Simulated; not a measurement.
Saddle point of CH₆BF₂N, singlet (CH₃BF₂ ([CH3][B]([F])[F]) + NH₃ → BNH₂F₂ ([NH2][B]([F])[F]) + CH₄; bonds formed: C2–H5; dative contacts that become bonds: B1–N6; bonds broken: B1–C2, H5–N6), PBE0-D4/def2-TZVP structure:

```
11
angstrom
B 0.6977 -0.3377 -0.0700
C -1.0573 -0.3073 -0.6493
F 1.4529 -0.0357 -1.1566
F 0.8816 -1.5584 0.4941
H -0.4521 0.4963 0.3013
N 0.6491 0.8138 0.9753
H -1.4120 0.5183 -1.2709
H -1.8546 -0.6616 0.0082
H -0.8134 -1.1299 -1.3237
H 1.1611 1.6531 0.7473
H 0.7468 0.5490 1.9443
```

Energies are electronic, without zero-point energy. Barriers and step energies count from the start structure reached by relaxing down the imaginary mode; all methods use the PBE0-D4 structures, on which another method's saddle can fall below an end. Program: an electronic-structure code. Basis: def2-TZVPP, with def2-QZVPP for the basis limit. Cores are frozen in the correlated methods. B3LYP uses VWN-RPA correlation. Extrapolation: Hartree–Fock as exp(−7.88 √X), correlation as X^−2.97.

| method | barrier (kJ/mol) | step energy (kJ/mol) |
| --- | --- | --- |
| SPW92 | 148.6 | -14.2 |
| PBE-D4 | 165.7 | -40.2 |
| BLYP-D4 | 180.4 | -57.3 |
| r2SCAN-D4 | 177.1 | -42.1 |
| B97M-V | 190.7 | -49.7 |
| PBE0-D4 | ? | -38.3 |
| B3LYP-D4 | 191.2 | -54.4 |
| r2SCAN0-D4 | 187.5 | -40.5 |
| BHLYP-D4 | 210.1 | -53.2 |
| CAM-B3LYP-D4 | ? | -49.1 |
| wB97X-V | 194.9 | -40.7 |
| wB97M-V | 191.5 | -42.8 |
| B2PLYP | 195.7 | -52.7 |
| PBE-QIDH | ? | -36.9 |
| RPA on PBE | 200.3 | -41.3 |
| HF | 244.4 | -78.2 |
| MP2 | 193.8 | -40.5 |
| CCSD | 208.8 | -44.9 |
| CCSD(T) | 200.7 | -41.0 |

(1) Fill in the withheld barriers. (Judge from chemistry; the value comes from the calculation.)

The T1 diagnostic stays at or below 0.011. The end structure is not quite a true minimum (one mode of 44i cm⁻¹).

## Answers

(1) By the calculation: PBE0-D4 181.0; CAM-B3LYP-D4 195.2; PBE-QIDH 193.2 kJ/mol. Each is the energy of the saddle less that of the start structure, by the same method.

For comparison, the barrier by CCSD(T) at an estimated basis limit (MP2 extrapolated from triple and quadruple zeta, plus CCSD(T) − MP2 in triple zeta) is 198.9 kJ/mol.

The step is the kind of exchange with an N–H group that builds nitride films in atomic layer and chemical vapour deposition.

Labels in which every atom is bracketed show which atoms are joined, not bond orders.

For scale, one of the runs: CCSD(T)/def2-TZVPP, 239 basis functions, launched by `dft run in.yaml --threads 4 --pin off --events-out ev --progress --plain --max-ram 9574MiB`. Hardware: 4 CPU threads of an AMD EPYC, shared host. Wall time 4.7 min; peak host memory 5 GiB.
